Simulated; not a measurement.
Consider the formal exchange of groups at a C–C bond: `CC(F)[BH][AlH2]` + `ClC1C[SiH2]1` → `C[Si@H]1C[C@H]1Cl` + `FC[BH][AlH2]`.

Isolated molecules relaxed with PBE0-D4/def2-TZVP; ΔE leaves out vibrations. CCSD(T)/CBS adds triple-zeta CCSD(T) − MP2 to the extrapolated MP2 energy (def2 sets, frozen cores). Functionals use def2-TZVPP. B3LYP here is the variant with VWN-RPA as its local correlation; programs differ in this. Each species was taken in one conformer, which may not be the lowest. Close contacts that the SMILES don't draw, and that count in the energies: Al···F 2.07 Å in `CC(F)[BH][AlH2]`; Al···F 2.14 Å in `FC[BH][AlH2]`.

`CC(F)[BH][AlH2]`:

```xyz
12

C    -0.771   -0.772   -1.283
C     0.412   -0.189   -0.555
F     0.109    1.281   -0.384
B     0.678   -0.676    0.903
Al    0.255    1.255    1.679
H    -0.529   -1.798   -1.571
H    -0.996   -0.201   -2.185
H    -1.661   -0.793   -0.652
H     1.306   -0.164   -1.186
H     0.988   -1.813    1.092
H     1.438    2.275    1.990
H    -1.229    1.595    2.153
```

`ClC1C[SiH2]1`:

Cartesian coordinates in Å:
```
Cl -0.655 -0.746 2.154
C -0.703 0.024 0.572
C -0.104 -0.754 -0.604
Si 0.791 0.816 -0.192
H -1.681 0.456 0.394
H 0.397 -1.679 -0.335
H -0.733 -0.852 -1.483
H 2.077 0.714 0.523
H 0.612 2.022 -1.028
```

`C[Si@H]1C[C@H]1Cl`:

Cartesian coordinates in Å:
```
C -0.365 -1.412 -1.144
Si -0.772 0.010 -0.023
C 0.346 0.404 1.399
C 0.469 1.367 0.207
Cl 2.010 1.376 -0.654
H -0.778 -1.247 -2.142
H -0.766 -2.350 -0.757
H 0.719 -1.504 -1.233
H -2.202 0.381 0.076
H 1.202 -0.249 1.546
H -0.008 0.841 2.328
H 0.146 2.385 0.397
```

`FC[BH][AlH2]`:

Z-matrix (Å, degrees):
```
C
B 1 1.552
F 1 1.475 2 105.5
H 1 1.094 2 115.9 3 115.3
H 1 1.094 2 115.9 3 -115.2
Al 2 2.127 1 91.9 3 0.0
H 2 1.193 1 120.1 3 -180.0
H 6 1.592 2 119.8 1 93.2
H 6 1.592 2 119.9 1 -93.3
```

Task: Is it downhill or uphill in electronic energy at CCSD(T)/CBS, and by how much? (Estimate.)

Result: Computed: Downhill: ΔE = -0.33 eV.

Task: What do these levels give: PBE-D4, r2SCAN-D4, B3LYP-D4, ωB97M-V, B2PLYP, PBE, B3LYP, CCSD/def2-TZVPP, HF/def2-QZVPP, SCS-MP2/def2-QZVPP, HF/CBS(def2), MP2/CBS(def2)? (Estimate.)

Result: Computed: PBE-D4 -0.34, r2SCAN-D4 -0.34, B3LYP-D4 -0.34, ωB97M-V -0.35, B2PLYP -0.33, PBE -0.34, B3LYP -0.33, CCSD/def2-TZVPP -0.32, HF/def2-QZVPP -0.30, SCS-MP2/def2-QZVPP -0.33, HF/CBS(def2) -0.30, MP2/CBS(def2) -0.36 eV.

Largest T1 diagnostic among the species: 0.013.

Wall times of runs on species here (9 to 12 atoms): PBE-D4/def2-TZVPP single point (4 runs), 1.9 to 3.6 s each; r2SCAN-D4/def2-TZVPP single point (4 runs), 3 to 6 s each; B97M-V/def2-TZVPP single point (3 runs), 4.9 to 7.5 s each; wB97M-V/def2-TZVPP single point (4 runs), 6.5 to 14 s each; PBE0-D4/def2-TZVP relaxation (4 runs), 15 to 52 s each; PBE0-D4/def2-TZVP vibrational analysis (3 runs), 86 s to 3.3 min each. They ran on 2 to 4 threads of various AMD EPYC, Arm Neoverse and Intel Xeon processors. The hosts were shared, so the times are rough. The program was a development build.
